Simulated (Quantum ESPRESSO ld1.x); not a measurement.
Results of a calculation; reference values are marked as such.
Problem. The aim is neutral mendelevium in [Rn] 5f13 7s2. What will ld1.x (Quantum ESPRESSO 7.5) do with this input?

```
 &input
    zed=101.0,
    iswitch=1,
    rel=1,
    lsd=1,
    dft='PW',
    config='[Rn] 5f13 7s',
    verbosity='high',
    prefix='ld1',
    max_out_wfc=37,
    file_charge='ld1.rho',
 /
```

Solution. Refused. The program stops in el_config with "no occupancy field?": each term needs its occupation.

Output (excerpt):

```
     Program LD1 v.7.5 starts

 %%%%%%%%%%%%%%%%%%%%%%%%%%%%%%%%%%%%%%%%%%%%%%%%%%%%%%%%%%%%%%%%%%%%%%%%%%%%%%
     Error in routine el_config (17):
     no occupancy field?
 %%%%%%%%%%%%%%%%%%%%%%%%%%%%%%%%%%%%%%%%%%%%%%%%%%%%%%%%%%%%%%%%%%%%%%%%%%%%%%

     stopping ...
```

Run on one thread of a shared host, so times are rough (Intel(R) Xeon(R) Processor @ 2.60GHz): 0.54 s of CPU time, 0.59 s wall.
